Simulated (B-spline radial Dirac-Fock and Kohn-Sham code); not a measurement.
## The Lβ2 (L3-N5) line from Re to Ac

Model: ΔSCF Dirac-Fock with Breit, self-energy and vacuum polarisation, finite nucleus, configuration average. Program: an atomic code on a B-spline grid. Free neutral atoms. No correlation.

```csv
Z,element,energy (eV),wavelength (Å)
75,Re,10272.5,1.2070
76,Os,10591.9,1.1706
77,Ir,10916.6,1.1357
79,Au,11581.3,1.0706
80,Hg,11921.7,1.0400
81,Tl,12267.3,1.0107
82,Pb,12618.3,0.98257
83,Bi,12974.6,0.95559
84,Po,13336.2,0.92968
85,At,13703.2,0.90479
86,Rn,14075.5,0.88085
87,Fr,14453.2,0.85783
88,Ra,14836.4,0.83568
89,Ac,15224.9,0.81435
```

Q: How well does Moseley's law, √E linear in Z, describe these energies?

A: A straight-line fit gives √(E/eV) = 1.5739·(Z − 10.62). The slope squared is 0.1821 Ry, against 0.1875 Ry for a hydrogen-like ion. The residuals, fit less computed, are Re -4.9, Os -2.9, Ir -1.1, Au +1.8, Hg +2.7, Tl +3.3, Pb +3.5, Bi +3.3, Po +2.8, At +1.9, Rn +0.5, Fr -1.3, Ra -3.5, Ac -6.1 eV.
